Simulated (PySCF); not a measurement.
The aim was a calculation of H₄Ge, charge +1, doublet, geometry from GFN2-xTB (a state made from the parent by changing its charge; the spin is typed, not shown lowest) with BLYP/6-31G, TDA (PySCF).

PySCF was given this input:
```python
from pyscf import gto, scf, dft, tdscf

mol = gto.Mole()
mol.atom = '''
    Ge   -0.00000000   -0.00000000   -0.00000000
    H    -0.69478601   -0.61996210   -1.21813489
    H     0.64356568   -0.62055059    1.24566183
    H    -1.20493052    0.68589791    0.65469055
    H     1.25615085    0.55461478   -0.68221749
'''
mol.basis = '6-31g'
mol.charge = 1
mol.spin = 1
mol.verbose = 4
mol.build()

mf = dft.UKS(mol)
mf.xc = 'blyp'
mf.kernel()
td = mf.TDA()
td.nstates = 5
td.max_cycle = 1
td.kernel()
td.analyze()
```

Output, abridged:

```
eigh level_shift = 0
eigh max_cycle = 1

TD-SCF states [0, 1, 2, 3, 4] not converged.
Excitation energies (eV)
[2.70024207 2.70024431 7.55148034 8.49845384 9.18260789]

** Excitation energies and oscillator strengths **
Excited State   1:      2.70024 eV    459.16 nm  f=0.0667
      16b ->   18b      0.88896
      17b ->   18b      0.44545
Excited State   2:      2.70024 eV    459.16 nm  f=0.0667
      16b ->   18b      0.44545
      17b ->   18b     -0.88896
Excited State   3:      7.55148 eV    164.19 nm  f=0.0000
      18a ->   19a      1.00000
Excited State   4:      8.49845 eV    145.89 nm  f=0.2863
      15b ->   18b     -1.00000
Excited State   5:      9.18261 eV    135.02 nm  f=0.3220
      16b ->   19b     -0.90105
      17b ->   19b     -0.42046

** Transition electric dipole moments (AU) **
state          X           Y           Z        Dip. S.      Osc.
  1         0.7411     -0.0456     -0.6764      1.0089      0.0667
  2         0.6767     -0.0115      0.7422      1.0089      0.0667
  3        -0.0000     -0.0000     -0.0000      0.0000      0.0000
  4         0.0484      1.1714     -0.0260      1.3752      0.2863
  5         0.9049     -0.0547     -0.7807      1.4313      0.3220

** Transition velocity dipole moments (imaginary part, AU) **
state          X           Y           Z        Dip. S.      Osc.
  1         0.0320     -0.0020     -0.0292      0.0019      0.0126
  2         0.0292     -0.0005      0.0320      0.0019      0.0126
  3        -0.0000     -0.0000     -0.0000      0.0000      0.0000
  4         0.0124      0.3006     -0.0067      0.0906      0.1933
  5         0.2345     -0.0142     -0.2023      0.0961      0.1898

** Transition magnetic dipole moments (imaginary part, AU) **
state          X           Y           Z
  1        -0.1823     -0.0079     -0.6965
  2        -0.6959      0.0328      0.1818
  3        -0.0000      0.0000      0.0000
  4         0.0000     -0.0000      0.0000
  5         0.1653      0.0057      0.5665
```

Q: Find the mistake and give the fix.

A: td.max_cycle is too small. The run doesn't converge: `TD-SCF states [0, 1, 2, 3, 4] not converged.`. Mend: leave the default.
```diff
 td.nstates = 5
-td.max_cycle = 1
 td.kernel()
```
The mended run converges all five states, to 2.32, 2.32, 7.36, 7.89 and 8.13 eV at this geometry; the unconverged values were all too high. The ground-state SCF energy, -2078.64426 Eh, is the same in both runs.
